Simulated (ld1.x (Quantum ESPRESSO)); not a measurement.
**BP86 TM dataset for U (Z = 92), scalar-relativistic all-electron reference.**

The input file (ld1.x (Quantum ESPRESSO) 7.5):

```
&input
   title='U', zed=92., rel=1, dft='BP', iswitch=3,
   config='[Rn] 5f3 6d1.5 7s1.5 7p0',
   nld=4, rlderiv=2.70, eminld=-9.0, emaxld=5.0, deld=0.04
 /
 &inputp
   pseudotype=2, tm=.true., lloc=1,
   nlcc=.false.,
   file_pseudopw='U.UPF', file_wfcaegen='ae.wfc', file_wfcncgen='nc.wfc', file_beta='beta', file_chi='chi'
 /
4
6S  1  0   2.00   0.00  1.60  1.60  0.0
5D  3  2  10.00   0.00  1.20  1.20  0.0
5F  4  3   3.00   0.00  1.15  1.15  0.0
6P  2  1   6.00   0.00  2.50  2.50  0.0
 &test
   configts(1)='5d10 5f3 6s2 6p6 6d1.5 7s1.5 7p0'
 /
```

Command:

```bash
ld1.x < U.in > U.out
```

Output (shortened: banner, matrices, multipoles, cross overlaps and the repeated all-electron block are left out):

```
Program LD1 v.7.5
     --------------------------- All-electron run ----------------------------

     U
     scalar relativistic calculation

     atomic number is 92.00
     dft =BP   lsd =0 sic =0 latt =0  beta=0.20 tr2=1.0E-14
     Exchange-correlation= BP
                           (   1   1   1   1   0   0   0)
     mesh =1291 r(mesh) =  99.80432 a.u. xmin = -7.00 dx = 0.01250
     1 Ry =  13.60569312 eV, c = 137.03599908

     n l     nl                  e(Ry)          e(Ha)          e(eV)
     1 0     1S 1( 2.00)     -8534.8500     -4267.4250   -116122.5505
     2 0     2S 1( 2.00)     -1595.7443      -797.8722    -21711.2076
     2 1     2P 1( 6.00)     -1324.7644      -662.3822    -18024.3378
     3 0     3S 1( 2.00)      -402.8859      -201.4429     -5481.5413
     3 1     3P 1( 6.00)      -327.7038      -163.8519     -4458.6373
     4 0     4S 1( 2.00)      -102.6554       -51.3277     -1396.6976
     4 1     4P 1( 6.00)       -78.1115       -39.0558     -1062.7617
     3 2     3D 1(10.00)      -262.7071      -131.3535     -3574.3119
     5 0     5S 1( 2.00)       -22.7879       -11.3939      -310.0447
     5 1     5P 1( 6.00)       -15.2087        -7.6044      -206.9253
     4 2     4D 1(10.00)       -53.4818       -26.7409      -727.6569
     6 0     6S 1( 2.00)        -3.4936        -1.7468       -47.5323
     5 2     5D 1(10.00)        -7.2505        -3.6253       -98.6485
     4 3     4F 1(14.00)       -27.3809       -13.6904      -372.5357
     6 1     6P 1( 6.00)        -1.6851        -0.8426       -22.9274
     5 3     5F 1( 3.00)        -0.2224        -0.1112        -3.0265
     6 2     6D 1( 1.50)        -0.1629        -0.0814        -2.2160
     7 0     7S 1( 1.50)        -0.3100        -0.1550        -4.2181
     7 1     7P 1( 0.00)        -0.0858        -0.0429        -1.1667

     final scf error:  9.6E-15 reached in  33 iterations

     Etot =  -55963.648725 Ry,  -27981.824363 Ha, -761424.230599 eV

     Ekin =   65909.611168 Ry,   32954.805584 Ha,  896745.943405 eV
     Encl = -141750.659744 Ry,  -70875.329872 Ha,-1928615.976453 eV
     Eh   =   20826.680828 Ry,   10413.340414 Ha,  283361.428116 eV
     Exc  =    -949.280978 Ry,    -474.640489 Ha,  -12915.625668 eV

     normalization and overlap integrals

     s(1S/1S) =  1.000000  <r> =   0.0136  <r2> =    0.0003  r(max) =   0.0082
     s(2S/2S) =  1.000000  <r> =   0.0573  <r2> =    0.0039  r(max) =   0.0481
     s(2P/2P) =  1.000000  <r> =   0.0534  <r2> =    0.0035  r(max) =   0.0414
     s(3S/3S) =  1.000000  <r> =   0.1478  <r2> =    0.0250  r(max) =   0.1358
     s(3P/3P) =  1.000000  <r> =   0.1521  <r2> =    0.0269  r(max) =   0.1392
     s(4S/4S) =  1.000000  <r> =   0.3201  <r2> =    0.1155  r(max) =   0.3060
     s(4P/4P) =  1.000000  <r> =   0.3449  <r2> =    0.1350  r(max) =   0.3257
     s(3D/3D) =  1.000000  <r> =   0.1383  <r2> =    0.0224  r(max) =   0.1140
     s(5S/5S) =  1.000000  <r> =   0.6668  <r2> =    0.4967  r(max) =   0.6317
     s(5P/5P) =  1.000000  <r> =   0.7512  <r2> =    0.6330  r(max) =   0.7070
     s(4D/4D) =  1.000000  <r> =   0.3580  <r2> =    0.1474  r(max) =   0.3298
     s(6S/6S) =  1.000000  <r> =   1.4711  <r2> =    2.4175  r(max) =   1.3542
     s(5D/5D) =  1.000000  <r> =   0.8831  <r2> =    0.8856  r(max) =   0.8011
     s(4F/4F) =  1.000000  <r> =   0.3546  <r2> =    0.1472  r(max) =   0.2839
     s(6P/6P) =  1.000000  <r> =   1.8240  <r2> =    3.7493  r(max) =   1.6132
     s(5F/5F) =  1.000000  <r> =   1.5096  <r2> =    2.9175  r(max) =   1.0679
     s(6D/6D) =  1.000000  <r> =   3.3498  <r2> =   13.5470  r(max) =   2.4369
     s(7S/7S) =  1.000000  <r> =   4.0904  <r2> =   18.9202  r(max) =   3.5016
     s(7P/7P) =  1.000000  <r> =   6.0836  <r2> =   42.5538  r(max) =   5.0315

     ------------------------ End of All-electron run ------------------------

     --------------------- Generating NC pseudopotential ---------------------

      Generating local pot.: lloc=1, matching radius rcloc =   2.5000

      Wfc   6S  rcut= 1.613  Using Troullier-Martins method

      Wfc   5D  rcut= 1.195  Using Troullier-Martins method

      Wfc   5F  rcut= 1.137  Using Troullier-Martins method

     ------------------- End of pseudopotential generation -------------------

     Computing logarithmic derivative in   2.71009

       Warning: n=3, l=2 expected 0 nodes, found 1
       Setting wfc to zero for this iteration
       (This warning will only be printed once per wavefunction)

       Warning: n=4, l=3 expected 0 nodes, found 1
       Setting wfc to zero for this iteration
       (This warning will only be printed once per wavefunction)

       Warning: n=1, l=0 expected 0 nodes, found 1
       Setting wfc to zero for this iteration
       (This warning will only be printed once per wavefunction)

     Message from routine run_pseudo:
     Warning: convergence not achieved

       Warning: n=3, l=1 expected 1 nodes, found 0
       Setting wfc to zero for this iteration
       (This warning will only be printed once per wavefunction)

     Computing logarithmic derivative in   2.71009
     Computing the partial wave expansion
     R is outside the sphere for l=    0 j= 0.00
       no projector for channel:   1
     R is outside the sphere for l=    2 j= 0.00
     R is outside the sphere for l=    3 j= 0.00

     ---------------------- Testing the pseudopotential ----------------------

     U
     scalar relativistic calculation

     atomic number is 92.00   valence charge is 24.00
     dft =BP   lsd =0 sic =0 latt =0  beta=0.20 tr2=1.0E-14
     mesh =1291 r(mesh) =  99.80432 xmin = -7.00 dx = 0.01250

     n l     nl             e AE (Ry)        e PS (Ry)    De AE-PS (Ry)
     3 2     5D   1(10.00)       -7.25053       -7.25059        0.00006
     4 3     5F   1( 3.00)       -0.22244       -0.22226       -0.00018
     1 0     6S   1( 2.00)       -3.49356       -3.49358        0.00003
     2 1     6P   1( 6.00)       -1.68514       -1.68514        0.00000
     4 2     6D   1( 1.50)       -0.16287       -0.09764       -0.06523  !
     2 0     7S   1( 1.50)       -0.31002       -0.39933        0.08931  !
     3 1     7P   1( 0.00)       -0.08575       -0.08575        0.00000

     eps = 1.7E-10  iter =201

     Etot =  -55963.648725 Ry,  -27981.824363 Ha, -761424.230599 eV
     Etotps =  -436.095272 Ry,    -218.047636 Ha,   -5933.378443 eV

     Ekin =     191.720894 Ry,      95.860447 Ha,    2608.495651 eV
     Encl =    -751.720189 Ry,    -375.860094 Ha,  -10227.674202 eV
     Ehrt =     355.177797 Ry,     177.588899 Ha,    4832.440111 eV
     Ecxc =     -33.467809 Ry,     -16.733904 Ha,    -455.352738 eV
     Epseu=    -197.805966 Ry,     -98.902983 Ha,   -2691.287265 eV

     ---------------------- End of pseudopotential test ----------------------
```

Generation and configuration tests took about 8 s on one core of a shared server CPU.

Transferability test of the new file with ld1.x, input:

```
&input
   title='U', zed=92., rel=1, dft='BP', iswitch=2,
   config='[Rn] 5f3 6d1.5 7s1.5 7p0'
 /
 &test
   file_pseudo='U.UPF', nconf=8,
   configts(1)='5d10 5f3 6s2 6p6 6d1.5 7s1.5 7p0',
   configts(2)='5d10 5f3 6s2 6p6 6d1 7s2 7p0',
   configts(3)='5d10 5f3 6s2 6p6 6d1 7s1 7p0',
   configts(4)='5d10 5f3 6s2 6p6 6d1 7s0 7p0',
   configts(5)='5d10 5f3 6s1 6p6 6d1 7s2 7p0',
   configts(6)='5d10 5f4 6s2 6p6 6d0 7s2 7p0',
   configts(7)='5d10 5f3 6s2 6p6 6d1 7s1 7p1',
   configts(8)='5d10 5f4 6s2 6p6 6d1 7s0 7p0'
 /
```

```bash
ld1.x < U.test.in > U.test.out
```

Pseudopotential blocks of its output, shortened (energy terms left out; the distinct warnings before each block abridged to one line each):

```
     Warning: convergence not achieved
     Warning: n=1, l=0 expected 0 nodes, found 1
     Warning: n=3, l=1 expected 1 nodes, found 0
     Warning: n=3, l=2 expected 0 nodes, found 1
     ---------------------- Testing the pseudopotential ----------------------

     n l     nl             e AE (Ry)        e PS (Ry)    De AE-PS (Ry)
     3 2     5D   1(10.00)       -7.25053       -7.25059        0.00006
     4 3     5F   1( 3.00)       -0.22244       -0.22226       -0.00018
     1 0     6S   1( 2.00)       -3.49356       -3.49358        0.00003
     2 1     6P   1( 6.00)       -1.68514       -1.68514        0.00000
     4 2     6D   1( 1.50)       -0.16287       -0.09764       -0.06523  !
     2 0     7S   1( 1.50)       -0.31002       -0.39933        0.08931  !
     3 1     7P   1( 0.00)       -0.08575       -0.08575        0.00000

     eps = 8.2E-09  iter =201

     Etot =  -55963.648725 Ry,  -27981.824363 Ha, -761424.230599 eV
     Etotps =  -436.095272 Ry,    -218.047636 Ha,   -5933.378437 eV

     ---------------------- End of pseudopotential test ----------------------

          Warning: convergence not achieved
     ---------------------- Testing the pseudopotential ----------------------

     n l     nl             e AE (Ry)        e PS (Ry)    De AE-PS (Ry)
     3 2     5D   1(10.00)       -7.28177       -7.21430       -0.06748  !
     4 3     5F   1( 3.00)       -0.25294       -0.19946       -0.05348  !
     1 0     6S   1( 2.00)       -3.52633       -3.47396       -0.05237  !
     2 1     6P   1( 6.00)       -1.71511       -1.66888       -0.04623  !
     4 2     6D   1( 1.00)       -0.18029       -0.08962       -0.09067  !
     2 0     7S   1( 2.00)       -0.32185       -0.38785        0.06600  !
     3 1     7P   1( 0.00)       -0.09019       -0.09019        0.00000

     eps = 1.1E-10  iter =201

     Etot =  -55963.720853 Ry,  -27981.860426 Ha, -761425.211942 eV
     Etotps =  -436.245224 Ry,    -218.122612 Ha,   -5935.418640 eV
     dEtot_ae =      -0.072127 Ry
     dEtot_ps =      -0.149952 Ry,   Delta E=       0.077825 Ry

     ---------------------- End of pseudopotential test ----------------------

          Warning: convergence not achieved
     ---------------------- Testing the pseudopotential ----------------------

     n l     nl             e AE (Ry)        e PS (Ry)    De AE-PS (Ry)
     3 2     5D   1(10.00)       -7.72885       -7.72198       -0.00687  !
     4 3     5F   1( 3.00)       -0.69865       -0.68642       -0.01223  !
     1 0     6S   1( 2.00)       -3.97504       -3.96093       -0.01411  !
     2 1     6P   1( 6.00)       -2.16313       -2.14839       -0.01474  !
     4 2     6D   1( 1.00)       -0.59066       -0.49003       -0.10064  !
     2 0     7S   1( 1.00)       -0.69751       -0.80555        0.10805  !
     3 1     7P   1( 0.00)       -0.40036       -0.40036        0.00000

     eps = 3.7E-10  iter =201

     Etot =  -55963.215051 Ry,  -27981.607526 Ha, -761418.330166 eV
     Etotps =  -435.655577 Ry,    -217.827788 Ha,   -5927.396083 eV
     dEtot_ae =       0.433674 Ry
     dEtot_ps =       0.439695 Ry,   Delta E=      -0.006021 Ry

     ---------------------- End of pseudopotential test ----------------------

          Warning: convergence not achieved
     ---------------------- Testing the pseudopotential ----------------------

     n l     nl             e AE (Ry)        e PS (Ry)    De AE-PS (Ry)
     3 2     5D   1(10.00)       -8.24169       -8.37117        0.12948  !
     4 3     5F   1( 3.00)       -1.20761       -1.29167        0.08405  !
     1 0     6S   1( 2.00)       -4.48890       -4.56203        0.07314  !
     2 1     6P   1( 6.00)       -2.67345       -2.73137        0.05792  !
     4 2     6D   1( 1.00)       -1.04882       -0.96628       -0.08254  !
     2 0     7S   1( 0.00)       -1.09732       -1.30688        0.20956  !
     3 1     7P   1( 0.00)       -0.73231       -0.73231        0.00000

     eps = 1.1E-09  iter =201

     Etot =  -55962.317985 Ry,  -27981.158993 Ha, -761406.124957 eV
     Etotps =  -434.607300 Ry,    -217.303650 Ha,   -5913.133554 eV
     dEtot_ae =       1.330740 Ry
     dEtot_ps =       1.487971 Ry,   Delta E=      -0.157231 Ry

     ---------------------- End of pseudopotential test ----------------------

          Warning: convergence not achieved
     ---------------------- Testing the pseudopotential ----------------------

     n l     nl             e AE (Ry)        e PS (Ry)    De AE-PS (Ry)
     3 2     5D   1(10.00)       -8.11402       -7.91348       -0.20054  !
     4 3     5F   1( 3.00)       -1.01579       -0.87409       -0.14169  !
     1 0     6S   1( 1.00)       -4.28785       -4.16154       -0.12631  !
     2 1     6P   1( 6.00)       -2.42244       -2.31866       -0.10378  !
     4 2     6D   1( 1.00)       -0.73552       -0.55997       -0.17555  !
     2 0     7S   1( 2.00)       -0.78531       -0.88597        0.10067  !
     3 1     7P   1( 0.00)       -0.44948       -0.44948        0.00000

     eps = 3.1E-12  iter =201

     Etot =  -55959.828841 Ry,  -27979.914421 Ha, -761372.258431 eV
     Etotps =  -432.439001 Ry,    -216.219500 Ha,   -5883.632340 eV
     dEtot_ae =       3.819884 Ry
     dEtot_ps =       3.656271 Ry,   Delta E=       0.163613 Ry

     ---------------------- End of pseudopotential test ----------------------

          Warning: convergence not achieved
     ---------------------- Testing the pseudopotential ----------------------

     n l     nl             e AE (Ry)        e PS (Ry)    De AE-PS (Ry)
     3 2     5D   1(10.00)       -7.01614       -6.95986       -0.05628  !
     4 3     5F   1( 4.00)       -0.06735       -0.00844       -0.05891  !
     1 0     6S   1( 2.00)       -3.34241       -3.27876       -0.06364  !
     2 1     6P   1( 6.00)       -1.57464       -1.50992       -0.06473  !
     4 2     6D   1( 0.00)       -0.12781       -0.04257       -0.08524  !
     2 0     7S   1( 2.00)       -0.29234       -0.31816        0.02581  !
     3 1     7P   1( 0.00)       -0.08147       -0.08147        0.00000

     eps = 8.7E-11  iter =201

     Etot =  -55963.726353 Ry,  -27981.863176 Ha, -761425.286774 eV
     Etotps =  -436.279270 Ry,    -218.139635 Ha,   -5935.881858 eV
     dEtot_ae =      -0.077627 Ry
     dEtot_ps =      -0.183998 Ry,   Delta E=       0.106371 Ry

     ---------------------- End of pseudopotential test ----------------------

          Warning: convergence not achieved
     ---------------------- Testing the pseudopotential ----------------------

     n l     nl             e AE (Ry)        e PS (Ry)    De AE-PS (Ry)
     3 2     5D   1(10.00)       -7.38351       -7.72198        0.33848  !
     4 3     5F   1( 3.00)       -0.35372       -0.68642        0.33270  !
     1 0     6S   1( 2.00)       -3.62975       -3.96093        0.33118  !
     2 1     6P   1( 6.00)       -1.81737       -2.14839        0.33103  !
     4 2     6D   1( 1.00)       -0.25935       -0.49003        0.23067  !
     2 0     7S   1( 1.00)       -0.38492       -0.80555        0.42063  !
     3 1     7P   1( 1.00)       -0.14000       -0.14000        0.00000

     eps = 4.9E-10  iter =201

     Etot =  -55963.483283 Ry,  -27981.741641 Ha, -761421.979638 eV
     Etotps =  -435.795574 Ry,    -217.897787 Ha,   -5929.300847 eV
     dEtot_ae =       0.165443 Ry
     dEtot_ps =       0.299697 Ry,   Delta E=      -0.134255 Ry

     ---------------------- End of pseudopotential test ----------------------

          Warning: convergence not achieved
     ---------------------- Testing the pseudopotential ----------------------

     n l     nl             e AE (Ry)        e PS (Ry)    De AE-PS (Ry)
     3 2     5D   1(10.00)       -7.36740       -7.47059        0.10319  !
     4 3     5F   1( 4.00)       -0.42142       -0.48460        0.06318  !
     1 0     6S   1( 2.00)       -3.69626       -3.75552        0.05925  !
     2 1     6P   1( 6.00)       -1.93572       -1.97998        0.04426  !
     4 2     6D   1( 1.00)       -0.46782       -0.42288       -0.04494  !
     2 0     7S   1( 0.00)       -0.61142       -0.71778        0.10636  !
     3 1     7P   1( 0.00)       -0.34616       -0.34616        0.00000

     eps = 1.3E-09  iter =201

     Etot =  -55963.117989 Ry,  -27981.558995 Ha, -761417.009570 eV
     Etotps =  -435.479352 Ry,    -217.739676 Ha,   -5924.998421 eV
     dEtot_ae =       0.530736 Ry
     dEtot_ps =       0.615920 Ry,   Delta E=      -0.085184 Ry

     ---------------------- End of pseudopotential test ----------------------
```
